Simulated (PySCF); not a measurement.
Run record: EPR job, `C=[C]C[AsH2]` [radical].

Method: UKS B3LYP, def2-TZVP with a decontracted core on As, pcH-1 on C H, non-relativistic, mean-field spin-orbit, GIAO (PySCF 2.14.0). Geometry: GFN2-xTB. The input is one job of a driver script: a line of settings, then coordinates in Å.

Command:
```bash
OMP_NUM_THREADS=1 python probes_run.py task.json out
```

Input:
```
{"job": {"kind": "epr", "basis": "pcH-1"}, "charge": 0, "multiplicity": 2}
C      1.379188     0.697784     0.601894
C      0.951829    -0.422731     0.117636
C     -0.176263    -1.100820    -0.411149
As    -1.907347     0.020805    -0.515183
H      2.398696     0.841335     0.925933
H      0.736374     1.579233     0.715518
H      0.005574    -1.441136    -1.436458
H     -0.438263    -1.975348     0.194589
H     -1.205776     1.220380    -1.079834
H     -1.735129     0.585152     0.864527
```

Output:
```
UKS, coarse grid
  cycle   1  E = -2353.70395385  |g| = 1.37e+00
  cycle   2  E = -2353.68639283  |g| = 6.66e-01
  cycle   3  E = -2353.73237019  |g| = 3.61e-01
  cycle   4  E = -2353.76797619  |g| = 5.42e-02
  cycle   5  E = -2353.76958294  |g| = 2.35e-02
  cycle   6  E = -2353.76986389  |g| = 7.23e-03
  cycle   7  E = -2353.76990808  |g| = 1.79e-03
  cycle   8  E = -2353.76991662  |g| = 1.02e-03
  cycle   9  E = -2353.76991866  |g| = 4.39e-04
UKS, final grid
  cycle   1  E = -2353.76990557  |g| = 3.41e-04
  cycle   2  E = -2353.76990570  |g| = 3.83e-04
  cycle   3  E = -2353.76990578  |g| = 1.11e-04
  cycle   4  E = -2353.76990583  |g| = 6.35e-05
  cycle   5  E = -2353.76990583  |g| = 2.33e-05
E = -2353.76990583 Eh   <S^2> = 0.7605 (exact 0.7500)
g shifts (ppm)      1          2          3
  rmc          -160       -160       -160
  gc             36         -0         14
  oz_so       -2526        589      13807
  total       -2650        429      13660
hyperfine (MHz)  atom isotope    a_iso     a_fc   dipolar eigenvalues
    0   13C       0.91       0.90    -15.61      1.50     14.11
    1   13C     223.78     224.01    -75.26    -56.91    132.17
    2   13C      12.97      12.98     -8.09     -0.40      8.49
    3  75As     -28.66     -20.96    -74.29    -66.86    141.14
    4    1H      99.00      99.01     -5.75     -4.59     10.35
    5    1H     158.49     158.46     -4.20     -1.69      5.89
    6    1H      30.23      30.25     -5.57     -4.50     10.07
    7    1H      30.17      30.19     -5.56     -4.50     10.06
    8    1H      -5.63      -5.76     -4.37      0.52      3.86
    9    1H      -5.65      -5.77     -4.37      0.52      3.85
```

rmc, gc and oz_so are the mass-correction, gauge-correction and orbital-Zeeman/spin–orbit parts of the g shift along its three principal axes; a_iso is the isotropic hyperfine coupling and a_fc its Fermi-contact part. The program numbers atoms from 0.

Question: How far is ⟨S²⟩ from the pure-spin value?

Answer: S = 0.5 gives S(S+1) = 0.75; the run has 0.7605, 0.0105 more.

Question: Get g_iso from the total shifts.

Answer: Their mean is 3813 ppm; added to g_e = 2.002319 it gives 2.00613.

In short: ⟨S²⟩ 0.761; g_iso 2.0061.

Geometry: GFN2-xTB, one conformer, isolated molecule. Scalar relativity, which matters for contact couplings of copper and heavier atoms, is left out.

Question: How long does this job take on one thread, Arm Neoverse V2 (aarch64) (shared host)? And the peak memory of the process?

Answer: About 58 s (density and orbital grids were written too), with 0.90 GiB resident at the peak, the Python interpreter and its libraries included.
Labels such as C1 count atoms from 1, the log's own numbers from 0.
